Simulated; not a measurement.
Reactions of C4H11NSi (`C=C[SiH](N)CC`).

Gas-phase electronic energies from the program, PBE0-D4/def2-TZVP geometries. CCSD(T)/CBS adds triple-zeta CCSD(T) − MP2 to the extrapolated MP2 energy (def2 sets, frozen cores). This one scheme is used for every species, atoms too. Open shells (•) are unrestricted, without spin–orbit coupling. Spin–orbit coupling would lower the free atoms: a little for C, Si. Each species was taken in one conformer, which may not be the lowest.

| reaction | CCSD/CBS(def2) (eV) | CCSD(T)/CBS(def2) (eV) |
| --- | --- | --- |
| `C=C[SiH](N)CC` + SiH₄ → `CC[SiH](N)[SiH3]` + `C=C` | 0.11 | 0.11 |
| `C=C[SiH](N)CC` + CH₃OH → `C=C[SiH](N)OC` + `CC` | -1.27 | -1.25 |
| `C=C[SiH](N)CC` + `OCCO` → `C=COCCO` + `CC[SiH2]N` | 0.51 | 0.51 |
| `C=C[SiH](N)CC` → 4 C• + 11 H• + N• + Si• | 67.05 | 67.91 |
| `C=C[SiH](N)CC` + HCl → `C=C[SiH](N)Cl` + `CC` | -1.30 | -1.29 |
| `C=C[SiH](N)CC` + `N[SiH](O)Cl` → `C=C[Si@@H](N)O[Si@H](N)Cl` + `CC` | -1.48 | -1.46 |
| `C=C[SiH](N)CC` → `C=CCC` + `N[SiH]` | 1.88 | 1.90 |
| `C=C[SiH](N)CC` + H₂ → `C=C[SiH2]N` + `CC` | -0.30 | -0.24 |
| `C=C[SiH](N)CC` + `BN=CO` → `B/N=C\OCC` + `C=C[SiH2]N` | 0.82 | 0.83 |
| `C=C[SiH](N)CC` + `CCCO` → `CCCOCC` + `C=C[SiH2]N` | 0.68 | 0.69 |

Largest T1 diagnostic: 0.015, for `BN=CO`.

Wall-clock times of runs on species here: PBE0-D4/def2-TZVP vibrational analysis (15 runs), 0.15 s to 5.3 min each. They ran on 2 to 4 threads of various AMD EPYC and Arm Neoverse processors (where recorded), plus one NVIDIA H100 GPU for one of the runs. Some shared hosts and GPUs; development build.
